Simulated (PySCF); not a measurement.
From results back to the method.

Species: Ga(SMe2)Cl3, C2H6Cl3GaS.
Z-matrix (Å and degrees, PBE0-D3(BJ)/def2-SVP geometry), rows numbered from 1:
```
Ga
S   1  2.4224
C   2  1.8050  1   99.31
C   2  1.8052  1   98.69  3  -104.08
H   3  1.0989  2  109.76  1   -46.99
H   3  1.0977  2  109.40  1  -170.09
H   3  1.0985  2  106.06  1    71.30
H   4  1.0990  2  109.77  1    47.58
H   4  1.0976  2  109.48  1   170.55
H   4  1.0985  2  106.05  1   -70.69
Cl  1  2.1554  2  101.55  3   -67.37
Cl  1  2.1560  2  100.40  3   168.17
Cl  1  2.1754  2   99.88  3    50.71
```

The closed-shell ground state was solved 3 times with PySCF (density fitting, gas phase), always in the pcSseg-1 (pcSseg-2 on Ga) basis (223 functions), with these functionals: B3LYP, PBE and PBE0. The calculation is non-relativistic and has no spin–orbit coupling, an omission that weighs most on gallium.

```csv
row,total energy (Eh),HOMO (eV),LUMO (eV),dipole (D)
P,-3783.7519,-8.34,-1.03,6.13
Q,-3782.6867,-8.61,-0.75,6.18
R,-3782.5032,-7.25,-1.71,6.03
```

Task: Which functional belongs to which row?

Result: P = B3LYP, Q = PBE0, R = PBE. By rising HOMO–LUMO gap: PBE (GGA) 5.54 eV; B3LYP (global hybrid, 20 % exact exchange) 7.31 eV; PBE0 (global hybrid, 25 % exact exchange) 7.86 eV. Total energies of different functionals aren't bounds to one another; each is stationary for its own functional.

Wall-clock times with 13 atoms in the input: B3LYP/pcSseg-1 Ga:pcSseg-2 NMR shielding, 2.1 min; PBE0/pcSseg-1 Ga:pcSseg-2 NMR shielding, 2.7 min; PBE/pcSseg-1 Ga:pcSseg-2 NMR shielding, 2.8 min. They ran on one thread of Intel Xeon at 2.5 GHz. Each time covers all that its run computed. The hosts were shared, so the times are rough.
